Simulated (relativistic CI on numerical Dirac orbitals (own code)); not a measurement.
**Ts⁷²⁺: q coefficients and field-shift factors**

These numbers are calculated, not measured: Dirac-Coulomb-Breit CI, orbitals from a KLI potential per configuration, derivatives by finite differences, unscaled Slater integrals, QED left out (own radial code, finite nucleus).

CI space (outside the closed core [Ar] 3d10): 4s2.4p6.4d9, 4s2.4p6.4d8.4f, 4s2.4p5.4d10, 4s2.4p5.4d9.4f, 4s.4p6.4d10, 4s2.4p6.4d8.5s, 4s.4p6.4d9.4f, 4s2.4p4.4d10.4f. Levels of other configurations are missing.

With x = (α/α₀)² − 1 an excitation energy changes as ω = ω₀ + qx; K = 2q/ω₀ is the relative enhancement. Terms are leading LS components, so labels can repeat. The field-shift factor is F = δν/δ⟨r²⟩ for the transition from the lowest level.

Lowest level 4s2.4p6.4d9 2D_5/2.

```csv
Level,ω₀ (cm⁻¹),q (cm⁻¹),K,F (GHz/fm²)
4s2.4p6.4d9 2D_3/2,1520149,1.599e+06,2.1,669
4s2.4p6.4d8.4f 2F°_5/2,3223823,20310,0.0126,893
4s2.4p6.4d8.4f 4P°_3/2,3252226,25870,0.0159,898
4s2.4p6.4d8.4f 4F°_7/2,3262827,25860,0.0159,899
4s2.4p6.4d8.4f 2I°_13/2,3282866,5749,0.0035,898
4s2.4p6.4d8.4f 4G°_9/2,3304001,15340,0.00928,902
4s2.4p6.4d8.4f 2F°_5/2,3314177,28180,0.017,900
4s2.4p6.4d8.4f 4H°_11/2,3325214,12820,0.00771,901
4s2.4p6.4d8.4f 2G°_7/2,3360171,20690,0.0123,894
4s2.4p6.4d8.4f 2D°_3/2,3369930,23790,0.0141,906
4s2.4p6.4d8.4f 2H°_9/2,3396943,16960,0.00999,906
4s2.4p6.4d8.4f 2P°_1/2,3404695,19090,0.0112,906
4s2.4p6.4d8.4f 2F°_5/2,3509711,27540,0.0157,920
4s2.4p6.4d8.4f 4I°_15/2,3733350,454000,0.243,1140
4s2.4p6.4d8.4f 2P°_1/2,3743846,466200,0.249,1140
4s2.4p6.4d8.4f 2G°_9/2,3748073,462800,0.247,1140
4s2.4p6.4d8.4f 4H°_13/2,3771734,459300,0.244,1140
4s2.4p6.4d8.4f 2F°_7/2,3802534,466600,0.245,1130
4s2.4p6.4d8.4f 2H°_11/2,3804406,460200,0.242,1140
4s2.4p6.4d8.4f 2P°_3/2,3859132,544600,0.282,1160
4s2.4p6.4d8.4f 2G°_9/2,3867664,465300,0.241,1140
4s2.4p6.4d8.4f 2D°_5/2,3898287,467000,0.24,1150
4s2.4p6.4d8.4f 4G°_11/2,3903338,464200,0.238,1150
```

At this charge energies of transitions that change n are usually good to better than 1 %, and those within a shell (Δn = 0) to a few per cent.
